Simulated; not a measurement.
Ds, 110 electrons, occupied as [Rn] 5f14 6d9 7s1 (a chosen configuration; the ground configuration is not known). Method: scalar-relativistic Kohn-Sham, PBE, spin-unpolarised, spherical densities, finite nucleus; Fermi nuclear charge, rms radius 6.05 fm (estimated from 0.836 A^(1/3) + 0.57 fm); computed with a radial shooting solver on a logarithmic mesh with Libxc functionals.

Radial electron density D(r) = 4 pi r^2 rho(r):

```
   r/bohr * D(r) (the largest magnitude, 229, reaches the edge; | marks zero)
0.0008552 |           *
 0.001004 |              *
 0.001168 |                *
 0.001371 |                   *
 0.001596 |                      *
 0.001873 |                         *
  0.00218 |                            *
 0.002559 |                               *
 0.002979 |                                  *
 0.003496 |                                    *
 0.004102 |                                       *
 0.004776 |                                        *
 0.005604 |                                        *
 0.006524 |                                        *
 0.007656 |                                      *
 0.008913 |                                     *
  0.01046 |                                   *
  0.01218 |                                  *
  0.01429 |                                  *
  0.01664 |                                     *
  0.01952 |                                         *
  0.02273 |                                               *
  0.02667 |                                                    *
   0.0313 |                                                      *
  0.03644 |                                                     *
  0.04276 |                                                *
  0.04978 |                                            *
  0.05841 |                                           *
    0.068 |                                             *
   0.0798 |                                                   *
   0.0929 |                                                      *
    0.109 |                                                  *
   0.1269 |                                           *
   0.1489 |                                    *
   0.1748 |                                     *
   0.2035 |                                         *
   0.2388 |                                        *
    0.278 |                                 *
   0.3262 |                      *
   0.3798 |                 *
   0.4457 |                *
   0.5188 |                *
   0.6088 |               *
   0.7088 |           *
   0.8318 |        *
   0.9683 |      *
    1.136 |    *
    1.333 |   *
    1.552 |  *
    1.822 | *
    2.121 |*
    2.489 |*
    2.897 *
      3.4 *
    3.958 *
    4.645 *
    5.407 *
    6.346 *
    7.387 *
    8.669 *
```

D(r) has 5 maxima, at r = 0.00556, 0.0321, 0.0929, 0.219, 0.507 bohr, and minima at 0.0127, 0.0570, 0.159, 0.421 bohr, inside which lie 1.78, 10.56, 30.27, 62.91 electrons.

The run behind this needed 0.21 s of wall time on one thread (processor not recorded).
